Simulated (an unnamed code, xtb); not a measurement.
# C3H9InO2: which of two conformers lies lower

We compare X, `C[CH](C)[In]([OH])[OH]`, a singlet, with Y, `C[CH](C)[In]([OH])[OH]`, a singlet. Both are isolated molecules in the gas phase, relaxed with PBE0-D4/def2-SVP.

X (Å):

```xyz
15

C    -2.4634    0.8028   -1.0249
C    -1.0734    0.3957   -1.4947
C    -0.8447   -1.1099   -1.4387
In    0.5012    1.4403   -0.4209
O     0.4277    3.1319    0.6615
O     2.3919    0.7883   -0.3969
H    -2.6434    0.5202    0.0253
H    -2.6390    1.8865   -1.1116
H    -3.2393    0.2975   -1.6282
H    -0.9282    0.7406   -2.5333
H    -0.9400   -1.5024   -0.4131
H     0.1507   -1.3970   -1.8097
H    -1.5952   -1.6378   -2.0549
H    -0.4535    3.5180    0.7095
H     2.9520    1.3805    0.1187
```

Y (Å):

```xyz
15

C    -0.6622    0.9156    1.4112
C     0.1962    0.7403    0.1638
C    -0.4275    1.3868   -1.0677
In    0.5439   -1.3735   -0.2055
O     2.2355   -2.4538   -0.2948
O    -0.9855   -2.6197   -0.5403
H    -1.6494    0.4392    1.3000
H    -0.1895    0.4938    2.3121
H    -0.8413    1.9886    1.6082
H     1.1928    1.1768    0.3409
H    -0.6036    2.4637   -0.8903
H     0.2140    1.3046   -1.9592
H    -1.4025    0.9382   -1.3172
H     3.0307   -1.9313   -0.1435
H    -0.6734   -3.5200   -0.6887
```

Problem. Estimate E(Y) − E(X) at the level CCSD(T)/def2-SVP + ΔMP2/def2-TZVPP.

Solution. CCSD(T)/def2-SVP + ΔMP2/def2-TZVPP gives E(Y) − E(X) = +0.40 kJ/mol, slightly favouring structure X, which is too small a margin to settle the true order.

How the difference moves with the method:

| level | geometry | E(Y) − E(X) (kJ/mol) | departure from the last row (kJ/mol) | job, with rough time for the two |
| --- | --- | --- | --- | --- |
| PBE0-D4/def2-SVP | PBE0-D4/def2-SVP | −0.02 | −0.43 | optimisation, 5 min |
| HF/def2-SVP | PBE0-D4/def2-SVP | +0.53 | +0.13 | part of the CCSD(T) run |
| MP2/def2-SVP | PBE0-D4/def2-SVP | −0.40 | −0.81 | part of the CCSD(T) run |
| CCSD(T)/def2-SVP | PBE0-D4/def2-SVP | −0.19 | −0.59 | single point |
| CCSD(T)/def2-SVP + ΔMP2/def2-TZVPP | PBE0-D4/def2-SVP | +0.40 |  | single point, 3.3 min |

The largest departure from CCSD(T)/def2-SVP + ΔMP2/def2-TZVPP is that of MP2/def2-SVP, 0.81 kJ/mol. No reliable frequencies are at hand for X or Y, so they aren't confirmed as minima. Levels run at GFN2-xTB geometries aren't shown. The last row adds to CCSD(T) the change of the MP2 difference between the two basis sets, here +0.59 kJ/mol.

The correlated steps freeze 9 core orbitals; the filled d shell of In is correlated, in a basis made for valence electrons. Atoms past krypton carry core potentials in the def2 sets and no spin–orbit term is included. Programs: unnamed code, xtb 6.7.1; the last row on 2 threads of Arm Neoverse V2 on a shared host.
